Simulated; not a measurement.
Species: Cn. Configuration: [Rn] 5f14 6d10 7p2 (a chosen configuration; the ground configuration is not known). Calculated with a radial shooting solver on a logarithmic mesh with Libxc functionals: scalar-relativistic Kohn-Sham, PBE, spin-unpolarised, spherical densities, finite nucleus; Fermi nuclear charge, rms radius 6.07 fm (estimated from 0.836 A^(1/3) + 0.57 fm). Some entries of the table are withheld. Estimate them.

orbital,occ.,eigenvalue (Ry),<r^2> (bohr^2)
1s,2,-14122.91,0.0001407
2s,2,-2874.838,0.002044
2p,6,(1),0.002131
3s,2,-770.2219,0.01331
3p,6,-579.6061,0.01600
3d,10,-463.7435,0.01369
4s,2,-219.7554,0.05948
4p,6,-158.0837,0.07541
4d,10,-114.0043,0.08139
4f,14,-73.07848,0.07360
5s,2,-56.88049,0.2296
5p,6,-36.37943,0.3087
5d,10,-20.35199,(2)
6s,2,-10.33805,0.9579
5f,14,-5.70265,0.5853
6p,6,-4.86659,1.520
6d,10,-0.93264,3.334
7p,2,-0.21562,17.86

Answer. 
(1) 2p eigenvalue (Ry): -2160.321
(2) 5d <r^2> (bohr^2): 0.3968

The calculation behind this took 0.25 s (wall time) on one thread (processor not recorded).
